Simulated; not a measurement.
Values are calculated unless marked as measured or tabulated.
Initial-state core-level shifts of the fermium ion Fm2+ when its valence configuration changes from [Rn] 5f12. Level of theory: scalar-relativistic Kohn-Sham, BLYP, spin-polarised, spherical densities, finite nucleus; open shells are filled with parallel spins first (spin-orbit coupling, left out, can overturn this in heavy ions); Fermi nuclear charge, rms radius 5.89 fm (estimated from 0.836 A^(1/3) + 0.57 fm) (a radial shooting solver on a logarithmic mesh with Libxc functionals). Shifts are changes of the shell-averaged eigenvalues in eV (positive: less bound); the change of the density at the nucleus, which sets a Mossbauer isomer shift, is in e/bohr^3, on a base of 1.369e+07.

valence            1s       3d       4p       4d  density at nucleus
5f11 7p1       -8.561   -9.112   -9.075   -9.076                +169
5f11.5 7s0.5   -3.346   -3.620   -3.604   -3.604                +295
5f10 7s2      -14.531  -15.785  -15.662  -15.662               +1382
5f11 6d1       -5.346   -5.879   -5.848   -5.847                +157
5f11 7s1       -6.879   -7.454   -7.413   -7.414                +624
5f11.5 6d0.5   -2.639   -2.893   -2.881   -2.881                 +75
5f11.5 7p0.5   -4.199   -4.459   -4.445   -4.446                 +81

Timing: 8 timed runs behind this took 0.33 to 0.35 s of wall time each (median 0.34 s), on one thread (processor not recorded).
